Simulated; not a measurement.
Pr LVIII, configuration 2p2 (not the ground configuration).

Calculated with a radial shooting solver on a logarithmic mesh with Libxc functionals: Dirac Kohn-Sham, XLYP, spin-unpolarised, spherical densities, finite nucleus; open shells fill j = l - 1/2 first; Fermi nuclear charge, rms radius 4.8919 fm.

Energy parts (hartree):
part                      energy
total                  -914.3679
kinetic                1036.5599
electron-nucleus      -1962.7464
Hartree                  23.2747
exchange-correlation    -11.4561

Orbitals (lengths in bohr, moments of r in powers of bohr; r(max) is where P^2 peaks):
orbital	occ.	eigenvalue (hartree)	<r>	r(max)	<r^4>	<1/r>	small-component weight
2p1/2	2	-447.1370	0.07825	0.06171	0.0001095	16.63	1.22e-02
2p3/2	0	-424.7528	0.08386	0.06662	0.0001359	14.99	1.16e-02

The highest occupied level is 2p1/2 at -12167.2 eV. The electron density at the nucleus is 2062 e/bohr^3. Summed over all electrons, <r^2> = 0.01497 bohr^2, which gives a Langevin (diamagnetic) susceptibility term of -0.0119 x 10^-6 cm^3/mol.

The calculation behind this took 0.03 s on one thread (processor not recorded).
